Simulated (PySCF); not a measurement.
## Ra⁸⁶⁺ (radium, charge +86): Hartree-Fock from Schrödinger to Dirac-Coulomb-Breit

Occupied: 1s1/2. Hartree-Fock calculated with PySCF 2.14 in an uncontracted even-tempered set (15 s from 28 bohr⁻², ratio 2.7; 13 p from 33 bohr⁻², ratio 2.7), Gaussian nucleus throughout. NR is non-relativistic, sf-X2C the spin-free one-electron X2C Hamiltonian, X2C adds the bare one-electron spin-orbit term, X2C-SNSO screens it by Boettger's factors, DC is four-component Dirac-Coulomb, and the Gaunt and Breit terms are added at first order (total energies over the DC spinors, levels after relaxing the spinors in that mean field). QED terms are absent. Levels marked empty are virtual spinors of this ion.

```csv
Hamiltonian,E (hartree),E − E(DC) (hartree),CPU seconds
NR,-7688.1673,1003.5532,0.15
sf-X2C,-8686.1393,5.5813,0.08
X2C,-8686.1393,5.5813,0.08
X2C-SNSO,-8686.1393,5.5813,0.08
DC,-8691.7206,0.0000,1.6
DC+Gaunt,-8681.3113,10.4092,3.2
DC+Breit,-8681.3113,10.4092,25
```

```csv
level (eV),NR,sf-X2C,X2C,X2C-SNSO,DC,DC+Gaunt,DC+Breit
1s1/2,-103857.7,-117207.0,-117207.0,-117207.0,-117357.9,-117076.4,-117076.4
2s1/2 (empty),-25391.1,-29527.7,-29527.7,-29527.7,-29546.8,-29513.6,-29517.7
2p1/2 (empty),-25227.0,-26765.6,-29322.2,-29284.7,-29280.1,-29211.1,-29219.9
2p3/2 (empty),-25227.0,-26765.6,-25851.2,-25860.7,-25871.2,-25840.5,-25849.5
3s1/2 (empty),-11211.9,-12656.0,-12656.0,-12656.0,-12661.5,-12652.2,-12653.4
```

```json
{"interval (eV)": "2p3/2 − 2p1/2", "X2C": "3471", "X2C-SNSO": "3424", "DC": "3409", "DC+Gaunt": "3371", "DC+Breit": "3370"}
```

Weight of the small component: 1s1/2 0.116, 2s1/2 0.0290, 2p1/2 0.0289, 2p3/2 0.0254, 3s1/2 0.0126.

Koopmans' value for the highest occupied level at DC+Breit: 117076.4 eV, against an ionisation energy of 116853.5 ± 0.5 eV (theoretical estimate listed by NIST; NIST Atomic Spectra Database, ionization energies); the former lacks relaxation, correlation, QED and recoil.

The whole ladder took 31 s of wall time on 1 thread of Intel(R) Xeon(R) 6975P-C (shared host), launched as `OMP_NUM_THREADS=1 python relrun2.py TASK.json OUT` (a driver that calls PySCF for each Hamiltonian).
